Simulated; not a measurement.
Pu65+, 29 electrons, occupied as [Ar] 3d10 4s1.

Method: Dirac Kohn-Sham, PBE, spin-unpolarised, spherical densities, finite nucleus; Fermi nuclear charge, rms radius 5.8948 fm; computed with a radial shooting solver on a logarithmic mesh with Libxc functionals.

Energy parts (eV):
total: -704393.88
kinetic: 890725.60
electron-nucleus: -1692121.59
Hartree: 106119.60
exchange-correlation: -9117.48

Orbitals (lengths in bohr, moments of r in powers of bohr; r(90%) holds 90 % of the orbital's charge):
orbital  occ.  eigenvalue (eV)      <r>  <1/r>  r(90%)  small-component weight
1s1/2       2        -126104.4  0.01323  127.3  0.0245                1.34e-01
2s1/2       2        -27084.51  0.05457  32.43  0.0865                3.18e-02
2p1/2       2        -26333.21  0.04401  32.42  0.0747                3.20e-02
2p3/2       4        -22046.97  0.05444  23.43  0.0885                2.69e-02
3s1/2       2        -9737.229   0.1397  12.03   0.206                1.14e-02
3p1/2       2        -9402.307   0.1307  11.95   0.197                1.13e-02
3p3/2       4        -8361.472   0.1481  9.569   0.221                9.91e-03
3d3/2       4        -7847.588   0.1271  9.441   0.196                9.73e-03
3d5/2       6        -7634.415   0.1322  8.972   0.203                9.37e-03
4s1/2       1        -4872.642   0.2747  5.886   0.389                5.35e-03

The highest occupied level is 4s1/2 at -4872.6 eV. Summed over all electrons, <r^2> = 0.4960 bohr^2, which gives a Langevin (diamagnetic) susceptibility term of -0.393 x 10^-6 cm^3/mol.

The run behind this took 0.08 s on one thread (processor not recorded).
